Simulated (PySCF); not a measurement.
Al(F)(OH)2(OH2) (AlFH₄O₃), SMILES O.[OH][Al]([OH])[F] (of its parts, which are bonded in the computed structure), neutral, multiplicity 1.

The structure is a stationary point at B3LYP-D3(BJ)/def2-SVP. The structure was generated by enumeration; whether it is a known compound was not checked. The values are those of a single conformer.

The numbers are results of PySCF with TDA-PBE/def2-SVPD, not measurements.

Vertical excitations. 

Computed lowest excited states:
| state | energy (eV) | λ (nm) | f | main pairs |
|---|---|---|---|---|
| S1 | 5.62 | 221 | 0.006 | HOMO→LUMO 100 % |
| S2 | 5.84 | 212 | 0.021 | HOMO−1→LUMO 99 % |
| S3 | 6.15 | 202 | 0.029 | HOMO−2→LUMO 99 % |
| S4 | 6.58 | 189 | 0.038 | HOMO−3→LUMO 99 % |
| S5 | 6.97 | 178 | 0.020 | HOMO→LUMO+1 94 % |
| S6 | 7.08 | 175 | 0.014 | HOMO−1→LUMO+1 96 % |
| S7 | 7.36 | 169 | 0.033 | HOMO−4→LUMO 82 % |
| S8 | 7.42 | 167 | 0.012 | HOMO−2→LUMO+1 65 %, HOMO→LUMO+2 27 % |
| S9 | 7.45 | 166 | 0.046 | HOMO→LUMO+2 52 %, HOMO−2→LUMO+1 21 %, HOMO−4→LUMO 12 %, HOMO−5→LUMO 11 % |
| S10 | 7.48 | 166 | 0.033 | HOMO−5→LUMO 85 % |
| T1 | 5.52 | 225 | 0 | HOMO→LUMO 100 % |
| T2 | 5.70 | 218 | 0 | HOMO−1→LUMO 100 % |
| T3 | 6.02 | 206 | 0 | HOMO−2→LUMO 100 % |
| T4 | 6.42 | 193 | 0 | HOMO−3→LUMO 99 % |
Triplets are in the Tamm–Dancoff approximation.
